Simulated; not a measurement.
Calculated with an electronic-structure code (gas phase, PBE0-D4/def2-TZVP geometries, no zero-point term in ΔE). CBS: MP2 limit from def2 TZ/QZ plus the TZ coupled-cluster correction, frozen cores. DFT in def2-TZVPP. B3LYP here is the variant with VWN-RPA as its local correlation; programs differ in this. HSE06 is defined as in plane-wave codes. Scalar relativity is left out up to krypton. Each species was taken in one conformer, which may not be the lowest.

`CO[CH2][ZnH]` + `CCCOC` → `C[CH2][ZnH]` + `COCCOC`  (formal exchange of groups at a Zn–C bond)

| level | ΔE (kJ/mol) | difference from CCSD(T)/CBS |
| --- | --- | --- |
| PBE-D4 | -5.4 | -1.4 |
| revPBE-D4 | -5.0 | -1.0 |
| r2SCAN-D4 | -5.2 | -1.2 |
| B97M-V | -4.0 | 0.0 |
| PBE0-D4 | -5.2 | -1.2 |
| B3LYP-D4 | -5.2 | -1.2 |
| r2SCANh-D4 | -5.1 | -1.1 |
| r2SCAN0-D4 | -5.1 | -1.1 |
| HSE06-D4 | -5.1 | -1.1 |
| CAM-B3LYP-D4 | -4.6 | -0.6 |
| ωB97M-V | -4.6 | -0.6 |
| B2PLYP | -3.7 | 0.3 |
| PBE-QIDH | -4.6 | -0.6 |
| PBE | -3.8 | 0.2 |
| revPBE | -2.2 | 1.8 |
| BLYP | -2.2 | 1.8 |
| r2SCAN | -4.6 | -0.6 |
| PBE0 | -3.7 | 0.3 |
| B3LYP | -2.6 | 1.4 |
| r2SCANh | -4.5 | -0.5 |
| r2SCAN0 | -4.5 | -0.5 |
| HSE06 | -3.7 | 0.3 |
| BHLYP | -2.9 | 1.1 |
| CAM-B3LYP | -3.0 | 1.0 |
| LC-ωPBE | -3.0 | 1.0 |
| RPA@PBE/def2-TZVPP | -4.4 | -0.4 |
| MP2/def2-SVP | -10.8 | -6.8 |
| CCSD/def2-SVP | -9.3 | -5.3 |
| CCSD(T)/def2-SVP | -10.0 | -6.0 |
| HF/def2-TZVPP | -1.5 | 2.5 |
| MP2/def2-TZVPP | -5.5 | -1.5 |
| SCS-MP2/def2-TZVPP | -4.3 | -0.3 |
| CCSD/def2-TZVPP | -4.2 | -0.2 |
| CCSD(T)/def2-TZVPP | -5.1 | -1.1 |
| HF/def2-QZVPP | -0.8 | 3.2 |
| MP2/def2-QZVPP | -4.7 | -0.7 |
| SCS-MP2/def2-QZVPP | -3.5 | 0.5 |
| HF/CBS(def2) | -0.7 | 3.3 |
| MP2/CBS(def2) | -4.5 | -0.5 |
| CCSD/CBS(def2) | -3.2 | 0.8 |
| CCSD(T)/CBS | -4.0 | 0 |

Problem. What do rigid-rotor, harmonic-oscillator terms from PBE0-D4/def2-TZVP frequencies (298.15 K, 1 bar) make of the CCSD(T)/CBS value? (Estimate.)

Solution. The calculation gave: ΔZPE = +0.8 kJ/mol, ΔH = -3.4 kJ/mol, ΔS = 0 J/(mol·K), ΔG = -3.4 kJ/mol.

Largest T1 diagnostic among the species: 0.013.

At CCSD(T), def2-SVP lies −6.0 kJ/mol from the extrapolated value and def2-TZVPP −1.1 kJ/mol. Leaving LDA and LC-ωPBE aside and taking each functional with its dispersion term where it has one, the values spread over 1.7 kJ/mol, from PBE-D4 to B2PLYP. LDA lies −3.3 kJ/mol from PBE without D4. In def2-TZVPP, CCSD(T) changes the Hartree–Fock value by −3.6 kJ/mol (the triples alone add −0.8 kJ/mol) and MP2 by −4.0 kJ/mol.

Wall-clock times of runs on species here (9 to 16 atoms): revPBE-D4/def2-TZVPP single point (4 runs), 1.4 to 5 s each on 2 to 4 threads, plus one NVIDIA H100 GPU for one of the runs; B3LYP-D4/def2-TZVPP single point (4 runs), 3.2 to 5.5 s each on 2 to 4 threads, plus one NVIDIA H100 GPU for one of the runs; CCSD(T)/def2-SVP single point (2 runs), 5.5 to 9.5 s each on 2 to 4 threads, plus one NVIDIA H100 GPU for one of the runs; CCSD(T)/def2-TZVPP single point (2 runs), 9 s to 14 min each on 2 to 4 threads, plus one NVIDIA H100 GPU for one of the runs. They ran on various AMD EPYC and Arm Neoverse processors. The hosts and some GPUs were shared with other jobs. The program was a development build.
